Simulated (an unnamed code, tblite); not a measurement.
Species of one formula, C6H16MnN6 (doublet), each relaxed with PBE-D4/def2-SVP in the unnamed code.

The xTB rows come from tblite. Correlated methods freeze 17 core orbitals; core or outer-core shells of Mn are correlated, in sets that lack core-valence functions. Single mean-field runs in def2-TZVP are fitted with def2-universal-jkfit.

Run but left out: MP2/def2-TZVP (A: ⟨S²⟩ 0.98, where a pure state has 0.75).

A: At MP2/def2-TZVP the charge 0 doublet is spin-contaminated (final ⟨S²⟩ up to 0.98, 0.75 for a pure state). B: At MP2/def2-TZVP the charge 0 doublet is spin-contaminated (final ⟨S²⟩ up to 0.90, 0.75 for a pure state).

Other spin states weren't relaxed.

A:

```xyz
29

C    -0.130   -1.858   -0.571
C     0.129    1.858    0.572
C     2.812    0.368   -0.433
C     2.703   -0.791    0.549
C    -2.770    0.295    0.699
C    -2.751    0.128   -0.815
Mn    0.002    0.000    0.000
N    -0.238   -3.026   -0.767
N     0.190    3.031    0.765
N     1.594    0.397   -1.269
N     1.461   -0.630    1.335
N    -1.592   -0.410    1.248
N    -1.457    0.643   -1.313
H     1.649   -0.321   -2.006
H     1.519    1.319   -1.723
H     3.745    0.277   -1.033
H     2.849    1.331    0.117
H     2.613   -1.751   -0.002
H     3.614   -0.844    1.188
H     1.596    0.076    2.074
H     1.228   -1.527    1.784
H    -1.754   -1.430    1.263
H    -1.425   -0.099    2.215
H    -3.731   -0.079    1.119
H    -2.668    1.368    0.961
H    -2.804   -0.949   -1.076
H    -3.625    0.643   -1.274
H    -1.461    1.675   -1.332
H    -1.298    0.305   -2.272
```

B:

```xyz
29

C    -1.0452    1.7907   -1.2364
C    -1.2466    1.3237    1.5878
C     1.7928    0.6064   -1.8569
C     2.3768    1.1610   -0.5629
C    -1.7599   -1.9995    0.4686
C    -0.9193   -1.7931    1.7231
Mn   -0.3999    0.5434    0.0613
N    -1.2382    2.4960   -2.1752
N    -1.7556    1.5727    2.6343
N     0.7003   -0.3423   -1.5203
N     1.2667    1.7442    0.2111
N    -2.0582   -0.6687   -0.0897
N     0.2743   -0.9821    1.3706
H     1.0880   -1.2908   -1.3740
H     0.0716   -0.4090   -2.3336
H     2.5883    0.1466   -2.4846
H     1.3256    1.4341   -2.4304
H     2.8319    0.3415    0.0369
H     3.1891    1.8889   -0.7888
H     0.9505    2.6322   -0.2101
H     1.5350    1.9610    1.1804
H    -2.7583   -0.1756    0.4870
H    -2.4483   -0.7201   -1.0404
H    -2.6714   -2.5925    0.7099
H    -1.1862   -2.5786   -0.2890
H    -1.5000   -1.1964    2.4572
H    -0.6581   -2.7693    2.1889
H     1.0389   -1.6002    1.0470
H     0.6156   -0.5243    2.2280
```

Estimate which lies lowest at each level, and how far above it the others are (kcal/mol).


| level | A | B |
| --- | --- | --- |
| GFN1-xTB | 0.0 | 5.0 |
| GFN2-xTB | 15.0 | 0.0 |
| HF/def2-TZVP | 0.0 | 15.9 |
| PBE-D4/def2-SVP | 0.0 | 7.6 |
| PBE-D4/def2-TZVP | 0.0 | 7.6 |
| revPBE-D4/def2-TZVP | 0.0 | 7.7 |
| r2SCAN-D4/def2-TZVP | 0.0 | 9.3 |
| PBE0-D4/def2-SVP | 0.0 | 10.8 |
| PBE0-D4/def2-TZVP | 0.0 | 10.6 |
| RPA@PBE/def2-TZVP | 0.0 | 10.3 |
Point groups (tolerance 0.1 Å): A C2, B C2. A and B have the same bonds, so they are conformers or stereoisomers.

Timing (inputs of 29 atoms), wall time on AMD EPYC 7R13, plus one NVIDIA H100 GPU: PBE-D4/def2-SVP single point in the unnamed code (2 runs), 4.3 to 5 s each on one NVIDIA H100 GPU, with 2 threads; PBE-D4/def2-TZVP single point in the unnamed code (2 runs), 4.8 to 5.5 s each on one NVIDIA H100 GPU, with 2 threads; PBE0-D4/def2-SVP single point in the unnamed code (2 runs), 6 s each on one NVIDIA H100 GPU, with 2 threads; r2SCAN-D4/def2-TZVP single point in the unnamed code (2 runs), 6.5 to 9.5 s each on one NVIDIA H100 GPU, with 2 threads; MP2/def2-TZVP single point in the unnamed code (2 runs), 6.5 to 11 s each on one NVIDIA H100 GPU, with 2 threads. The times give a sense of scale, and aren't a controlled comparison. The hosts and some GPUs were shared with other jobs. The unnamed code was a development build.
